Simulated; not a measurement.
The numbers below are computed, except where a source is named.
Spin polarisation of the 5f4 shell in neutral neptunium. Start: [Rn] 5f(up 2, down 2) 6d(up 0.5, down 0.5) 7s2; electrons of 5f are moved from spin down to spin up, other shells keep equal spins. Code: a radial shooting solver on a logarithmic mesh with Libxc functionals. Model: scalar-relativistic Kohn-Sham, PBE, spin-polarised, spherical densities, finite nucleus; Fermi nuclear charge, rms radius of each element as measured or else 0.836 A^(1/3) + 0.57 fm.

moment (Bohr magnetons)  E - E(0) (eV)  e(5f up) (eV)  e(5f down) (eV)  6d down minus up (eV)
0                                0.000         -4.289           -4.289                  0.000
1                               -0.136         -4.547           -4.004                  0.147
2                               -0.543         -4.780           -3.695                  0.294
3                               -1.222         -4.986           -3.359                  0.442
4                               -2.171         -5.163           -2.995                  0.591

At moment 4 the spin-polarisation energy is -2.171 eV and the 5f exchange splitting 2.168 eV, that is 0.542 eV per Bohr magneton; E = -I m^2/4 would give I = 0.543 eV.

Cost: 5 timed runs behind this took 0.46 to 0.7 s of wall time each (median 0.57 s), on one thread (processor not recorded).
